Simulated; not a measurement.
Consider the redistribution: `[CH3][GeH]([NH2])[F]` + `[OH][GeH]([Cl])[CH2]Cl` → `[CH3][GeH]([NH2])[Cl]` + `[OH][GeH]([F])[CH2]Cl`.

Calculated with an electronic-structure code (gas phase, PBE0-D4/def2-TZVP geometries, no zero-point term in ΔE). CCSD(T)/CBS is the MP2 limit (def2-TZVPP, def2-QZVPP) plus CCSD(T) − MP2 in def2-TZVPP, frozen cores. DFT in def2-TZVPP. For Ge outer-core shells are correlated without core-valence functions, which leaves a few kJ/mol of doubt a bond. Scalar relativity is left out up to krypton. One conformer a species, not always the lowest.

Q: Is it downhill or uphill in electronic energy at CCSD(T)/CBS, and by how much? (Best estimate.)

A: Computed: Nearly level: ΔE = +0.2 kJ/mol.

Q: What do these levels give: PBE0-D4, ωB97X-V, ωB97M-V, r2SCAN, HF/def2-TZVPP, MP2/def2-TZVPP, CCSD/def2-TZVPP, CCSD(T)/def2-TZVPP, HF/def2-QZVPP, MP2/def2-QZVPP, HF/CBS(def2), CCSD/CBS(def2)? (Estimate.)

A: the program gave: PBE0-D4 -0.1, ωB97X-V 0.1, ωB97M-V 0.1, r2SCAN -0.1, HF/def2-TZVPP -1.1, MP2/def2-TZVPP -0.2, CCSD/def2-TZVPP -0.6, CCSD(T)/def2-TZVPP -0.4, HF/def2-QZVPP -1.1, MP2/def2-QZVPP 0.1, HF/CBS(def2) -1.1, CCSD/CBS(def2) 0.1 kJ/mol.

Largest T1 diagnostic among the species: 0.011.

Wall times of runs on species here (9 to 10 atoms): PBE0-D4/def2-TZVPP single point (4 runs), 2.7 to 5 s each; CCSD(T)/def2-TZVPP single point (4 runs), 2.6 to 5.1 min each. They ran on 4 threads of Arm Neoverse V1 or Arm Neoverse V2. The hosts were shared, and the program was a development build.
